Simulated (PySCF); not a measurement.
Steps of a relaxation of Dy(CH3)3

Dy(CH3)3 (singlet in the valence; each metal's 4f electrons, 9 of them, lie in its core potential, out of spins and levels). PySCF 2.14.0, RKS r2SCAN, Dy lcecp-1-SVP with ECP55, C def2-SVP, H def2-SVP; non-relativistic Hamiltonian with scalar-relativistic core potentials where named; density fitting; no spin-orbit coupling. Origin of the start: template. Columns: position (Å) and force (eV/Å). Energies are counted from the last step; some of the 11 steps are shown. Forces carry noise of the integration grid, about 0.01 to 0.03 eV/Å.

Run from Python with OMP_NUM_THREADS=2. Where DIIS fails, smearing, a level shift and second-order steps follow.
It took 94 s on 2 threads of Intel(R) Xeon(R) Platinum 8488C (Sapphire Rapids), with other jobs on the host, from the converged density of the start.

```xyz
13
step 0  E = 0.166 eV
Dy    0.0000    0.0000    0.0000     0.00    0.00    0.00
C     2.4391    0.0000    0.0000    -1.56   -0.11    0.00
H     2.8024    0.5138   -0.8900     0.42    0.27   -0.35
H     2.8024    0.5138    0.8900     0.42    0.27    0.35
H     2.8024   -1.0277    0.0000     0.41   -0.43    0.00
C    -1.2195    2.1123    0.0000     0.87   -1.30    0.00
H    -1.8462    2.1700   -0.8900    -0.44    0.23   -0.35
H    -1.8462    2.1700    0.8900    -0.44    0.23    0.35
H    -0.5112    2.9408    0.0000     0.17    0.57    0.00
C    -1.2195   -2.1123    0.0000     0.68    1.41    0.00
H    -0.9562   -2.6839   -0.8900     0.02   -0.50   -0.35
H    -0.9562   -2.6839    0.8900     0.02   -0.50    0.35
H    -2.2912   -1.9131    0.0000    -0.57   -0.14    0.00
```

```xyz
13
step 3  E = 0.001 eV
Dy    0.0000    0.0000    0.0000     0.00    0.00    0.00
C     2.3892   -0.0067    0.0000     0.03   -0.01    0.00
H     2.8288    0.5137   -0.8779     0.00   -0.01    0.02
H     2.8288    0.5137    0.8779     0.00   -0.01   -0.02
H     2.8341   -1.0235    0.0000     0.01    0.03    0.00
C    -1.1887    2.0725    0.0000    -0.01    0.03    0.00
H    -1.8593    2.1930   -0.8779     0.01    0.00    0.02
H    -1.8593    2.1930    0.8779     0.01    0.00   -0.02
H    -0.5306    2.9662    0.0000    -0.03    0.00    0.00
C    -1.2004   -2.0657    0.0000    -0.03   -0.02    0.00
H    -0.9695   -2.7067   -0.8779    -0.01    0.01    0.02
H    -0.9695   -2.7067    0.8779    -0.01    0.01   -0.02
H    -2.3035   -1.9427    0.0000     0.02   -0.03    0.00
```

```xyz
13
step 7  E = 0.000 eV
Dy    0.0000    0.0000    0.0000     0.00    0.00    0.00
C     2.3944   -0.0140    0.0000    -0.01   -0.01    0.00
H     2.8292    0.5120   -0.8765    -0.01    0.00    0.00
H     2.8292    0.5120    0.8765    -0.01    0.00    0.00
H     2.8567   -1.0220    0.0000     0.00    0.00    0.00
C    -1.1851    2.0806    0.0000     0.01   -0.01    0.00
H    -1.8580    2.1941   -0.8765     0.00   -0.01    0.00
H    -1.8580    2.1941    0.8765     0.00   -0.01    0.00
H    -0.5432    2.9850    0.0000     0.00    0.00    0.00
C    -1.2093   -2.0666    0.0000     0.00    0.01    0.00
H    -0.9712   -2.7062   -0.8765     0.01    0.00    0.00
H    -0.9712   -2.7062    0.8765     0.01    0.00    0.00
H    -2.3134   -1.9629    0.0000     0.00    0.00    0.00
```

Problem. Where does the relaxation end?

Solution. It converges at step 10 in C3h:
```xyz
13
step 10  E = 0
Dy    0.0000    0.0000    0.0000
C     2.3921   -0.0197    0.0000
H     2.8201    0.5119   -0.8768
H     2.8201    0.5119    0.8768
H     2.8643   -1.0230    0.0000
C    -1.1790    2.0815    0.0000
H    -1.8534    2.1863   -0.8768
H    -1.8534    2.1863    0.8768
H    -0.5462    2.9920    0.0000
C    -1.2131   -2.0617    0.0000
H    -0.9667   -2.6982   -0.8768
H    -0.9667   -2.6982    0.8768
H    -2.3180   -1.9690    0.0000
```

Problem. How did the contacts change?

Solution. 
```json
{"contact": "Dy1–C2 (CH3)", "start (Å)": "2.439", "end (Å)": "2.392"}
{"contact": "Dy1–C6 (CH3)", "start (Å)": "2.439", "end (Å)": "2.392"}
{"contact": "Dy1–C10 (CH3)", "start (Å)": "2.439", "end (Å)": "2.392"}
```


No frequency check is given that shows the relaxed geometry to be a minimum. An lcecp potential fixes the number of 4f electrons, so in runs with it no electron can move into or out of that shell.
